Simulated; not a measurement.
Vertical singlet–triplet gap (eV) of eight compounds of closed-shell metals: PBE beside PBE0, computed with an electronic-structure code for isolated molecules in the bases named; differences from unrounded values. The eight are the first of their class met in an unordered collection, after screening for sound electronic states; none was chosen by its value. Functionals give these values as differences of separate SCF runs (ΔSCF), EOM-CCSD as a root; each molecule has one DFT geometry for both levels.

```
molecule                                                            basis  PBE0   PBE  difference
--------------------------------------------------------------  ---------  ----  ----  ----------
AlAs2H5, SMILES [AsH2][AlH][AsH2]                               def2-SVPD  3.61  3.39       -0.22
Al(Me)(SiH3)2 (CH9AlSi2), SMILES [CH3][Al]([SiH3])[SiH3]        def2-SVPD  3.23  3.04       -0.19
C₂H₃F₂Ga, SMILES C=[CH][Ga]([F])[F]                             def2-SVPD  3.98  4.15        0.17
Al(Cl)(GeH3)(Me) (CH6AlClGe), SMILES [GeH3][Al]([CH3])[Cl]      def2-SVPD  4.11  3.86       -0.24
Ga(H)(Cl)(OMe) (CH₄ClGaO), SMILES C[O][GaH][Cl]                 def2-SVPD  5.53  5.12       -0.41
Al(F)(OMe)(NH2) (CH5AlFNO), SMILES C[O][Al]([NH2])[F]           def2-SVPD  5.43  4.94       -0.48
Ga(OH)2(PH2) (GaH4O2P), SMILES [OH][Ga]([OH])[PH2]              def2-SVPD  5.25  5.03       -0.22
Al(Cl)(OH)(OSiH3) (AlClH4O2Si), SMILES [OH][Al]([Cl])[O][SiH3]  def2-SVPD  6.42  5.60       -0.82
```

PBE lies below PBE0 in 7 and above it in 1 of the eight; the mean signed difference is -0.30 and the largest -0.82 eV.
